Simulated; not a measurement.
Neutral californium inside a hard spherical wall (all orbitals vanish at R), configuration held at [Rn] 5f10 7s2 and not refilled when levels cross. Method: scalar-relativistic Kohn-Sham, LDA (Slater exchange, VWN5 correlation), spin-polarised, spherical densities, point nucleus; open shells are filled with parallel spins first (spin-orbit coupling, left out, can overturn this in heavy ions); computed with a radial shooting solver on a logarithmic mesh with Libxc functionals. Eigenvalues in eV for spin up, with the zero of energy where the potential of the charges vanishes at infinity; a dash marks a level that is unbound or too diffuse for the functional's potential to be trusted. A positive occupied level is held by the wall or, in an anion where self-interaction has pushed it up, behind a barrier. The pressure on the wall is -dE/dV.

| R (bohr) | E (hartree) | kinetic (hartree) | e(6s) | e(6p) | e(5f) | e(7s) | e(6d, empty) | e(7p, empty) | pressure (GPa) |
|---|---|---|---|---|---|---|---|---|---|
| free | -32929.8548 | 39984.784 | -57.437 | -24.975 | -5.125 | -4.264 | -1.090 | -0.951 | 0 |
| 20 | -32929.8548 | 39984.784 | -57.437 | -24.975 | -5.125 | -4.264 | -1.090 | -0.950 | < 0.0001 |
| 15 | -32929.8548 | 39984.785 | -57.436 | -24.974 | -5.124 | -4.263 | -1.087 | -0.930 | < 0.0001 |
| 10 | -32929.8532 | 39984.802 | -57.331 | -24.870 | -5.021 | -4.175 | -0.959 | -0.571 | 0.0386 |
| 7 | -32929.8219 | 39985.015 | -56.455 | -24.015 | -4.156 | -3.256 | 0.012 | 1.521 | 1.56 |
| 4 | -32929.0209 | 39988.708 | -50.042 | -18.061 | 2.462 | 9.177 | 8.523 | 22.521 | 158 |
| 3.5 | -32928.1918 | 39992.394 | -46.101 | -14.263 | 6.788 | 19.178 | 14.327 | 37.317 | 466 |
| 3 | -32926.2011 | 40000.926 | -38.948 | -6.765 | 14.910 | 39.684 | 25.618 | 65.422 | 1600 |
| 2.5 | -32920.8054 | 40022.486 | -24.616 | 10.027 | 31.147 | 85.623 | 50.208 | 123.76 | 6600 |
| 1.5 | -32835.2790 | 40318.290 | 131.88 | 210.22 | 161.59 | 541.56 | 308.34 | 645.92 | 285000 |

Timing: 10 timed runs behind this took 0.37 to 0.46 s of wall time each (median 0.41 s), on one thread (processor not recorded).
